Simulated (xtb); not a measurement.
B(F)(Me)(NHMe) (C2H7BFN), SMILES CB(NC)F. All values are semi-empirical tight-binding results from xtb (GFN2-xTB unless named), good for trends rather than for accurate numbers. The structure is a stationary point at GFN2-xTB. This is a generated structure with no PubChem entry under its InChIKey; it may be hypothetical. One conformer was computed; it need not be the lowest.

Optimised geometry:

```xyz
12

B     -0.1100     0.4026     0.2920
F     -0.1161     1.2558    -0.7461
C     -0.4009     0.9401     1.7574
H     -1.2481     0.4294     2.2094
H     -0.6193     2.0038     1.7542
H      0.4511     0.7809     2.4146
N      0.1580    -0.9305     0.0157
C      0.4358    -1.5124    -1.2808
H      0.1733    -1.6071     0.7629
H     -0.3074    -2.2739    -1.5304
H      1.4267    -1.9737    -1.2936
H      0.4025    -0.7273    -2.0320
```

The geometry has at least one imaginary mode, so it is a saddle point at that level.

```yaml
orbital_gap: 6.33 eV
dipole_moment: 2.74 D
static polarisability (D4 model): 49.6 bohr³
solvation energy, GFN2-xTB/ALPB(water): -3.4 kcal/mol
solvation energy, GFN2-xTB/ALPB(thf): -5.8 kcal/mol
```

Computed IR lines (harmonic; lines under 4 % of the strongest left out, lines within 3 cm⁻¹ merged):
ν (cm⁻¹): 429 (w), 642 (m), 748 (w), 878 (s), 1064 (m), 1205 (vs), 1307 (s), 1391 (m), 1414 (w), 1469 (s), 1507 (vs), 2949 (m), 2968 (m), 3025 (m), 3035 (w), 3049 (w), 3060 (w) (against the strongest line: vs over 80 %, s over 45 %, m over 15 %, w over 4 %, vw less). 1 imaginary mode(s) remain.

Computed atomic charges and the Wiberg bond orders between heavy atoms:
charges (e) B1 0.38, F2 -0.32, C3 -0.20, H4 0.04, H5 0.04, H6 0.04, N7 -0.25, C8 -0.04, H9 0.16, H10 0.04, H11 0.04, H12 0.07. Bond orders B1–F2 0.99, B1–C3 1.00, B1–N7 1.35, N7–C8 1.02.
